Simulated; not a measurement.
Task: Species: Rf3+. Configuration: [Rn] 5f14 7s1. All-electron calculation, Dirac Kohn-Sham, B86b exchange with PBE correlation, spin-unpolarised, spherical densities, point nucleus. Program: a radial shooting solver on a logarithmic mesh with Libxc functionals.

Spin-orbit splittings of the eigenvalues, e(l+1/2) - e(l-1/2), with zeta = 2 splitting/(2l+1) and mean radii in bohr:

shell  occ.  splitting (eV)  zeta (eV)  <r> j=l-1/2  <r> j=l+1/2
2p        6            7212       4808      0.03659      0.04864
3p        6            1715       1143       0.1129       0.1344
3d       10               ?          ?       0.1151       0.1211
4p        6           473.6      315.7       0.2574       0.2977
4d       10           81.65      32.66       0.2904       0.3016
4f       14           23.20      6.628       0.2826       0.2880
5p        6           126.8      84.53       0.5390       0.6224
5d       10           18.45      7.378       0.6733       0.7009
5f       14           3.001     0.8573       0.9225       0.9502
6p        6           21.00      14.00        1.251        1.505

Estimate the 3d splitting.

Result: 317.4 eV (zeta = 127.0 eV).

The run behind this took 0.22 s (wall time) on one thread (processor not recorded).
